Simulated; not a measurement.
Species: No31+. Configuration: [Xe] 4f14 5d3.

Method: Dirac Kohn-Sham, PBE, spin-unpolarised, spherical densities, finite nucleus; open shells fill j = l - 1/2 first; Fermi nuclear charge, rms radius 5.9 fm (estimated from 0.836 A^(1/3) + 0.57 fm); computed with a radial shooting solver on a logarithmic mesh with Libxc functionals.

Energy parts (hartree):
total: -36348.6536
kinetic: 47601.1926
electron-nucleus: -94225.3352
Hartree: 10820.1817
exchange-correlation: -544.6927

Orbitals (lengths in bohr, moments of r in powers of bohr; <r^-3> diverges for s and p1/2; r(90%) holds 90 % of the orbital's charge):
| orbital | occ. | eigenvalue (hartree) | <r^-3> | r(90%) | <r^4> | <1/r> |
|---|---|---|---|---|---|---|
| 1s1/2 | 2 | -5526.951 | - | 0.0218 | 1.109e-07 | 149.4 |
| 2s1/2 | 2 | -1102.643 | - | 0.0764 | 0.00001418 | 38.79 |
| 2p1/2 | 2 | -1070.093 | - | 0.0654 | 7.778e-06 | 38.91 |
| 2p3/2 | 4 | -831.7225 | 51770 | 0.0810 | 0.00001797 | 25.71 |
| 3s1/2 | 2 | -311.9014 | - | 0.186 | 0.0005021 | 13.92 |
| 3p1/2 | 2 | -296.6057 | - | 0.178 | 0.0004153 | 13.87 |
| 3p3/2 | 4 | -240.0971 | 13490 | 0.206 | 0.0007601 | 10.35 |
| 3d3/2 | 4 | -216.1202 | 2426 | 0.183 | 0.0004671 | 10.26 |
| 3d5/2 | 6 | -205.4267 | 1744 | 0.191 | 0.0005504 | 9.635 |
| 4s1/2 | 2 | -107.5864 | - | 0.385 | 0.009508 | 6.004 |
| 4p1/2 | 2 | -100.3846 | - | 0.384 | 0.009359 | 5.906 |
| 4p3/2 | 4 | -84.68415 | 3832 | 0.437 | 0.01575 | 4.708 |
| 4d3/2 | 4 | -73.35700 | 665.0 | 0.436 | 0.01532 | 4.544 |
| 4d5/2 | 6 | -70.57478 | 464.1 | 0.451 | 0.01749 | 4.325 |
| 4f5/2 | 6 | -55.72041 | 123.1 | 0.436 | 0.01501 | 4.107 |
| 4f7/2 | 8 | -54.92316 | 113.6 | 0.443 | 0.01594 | 4.025 |
| 5s1/2 | 2 | -47.93943 | - | 0.727 | 0.1245 | 2.885 |
| 5p1/2 | 2 | -44.77843 | - | 0.744 | 0.1351 | 2.798 |
| 5p3/2 | 4 | -39.92059 | 1224 | 0.825 | 0.2056 | 2.373 |
| 5d3/2 | 3 | -35.05997 | 203.3 | 0.864 | 0.2442 | 2.234 |
| 5d5/2 | 0 | -34.21390 | 143.1 | 0.886 | 0.2694 | 2.158 |

The highest occupied level is 5d3/2 at -954.03 eV. For comparison, the ionisation energy in NIST's Atomic Spectra Database is 969 eV (theoretical). In exact Kohn-Sham theory the highest level is minus the ionisation energy, but local and semilocal functionals leave it too shallow, through self-interaction and a potential that decays too fast; potentials with the right tail come closer. The density falls to 0.001 e/bohr^3 at r = 1.40 bohr.

Beside tabulated values, note that spin-unpolarised runs miss the spin-polarisation part of the exchange energy of open shells.

Run time: the calculation behind this took 0.16 s on one thread (processor not recorded).
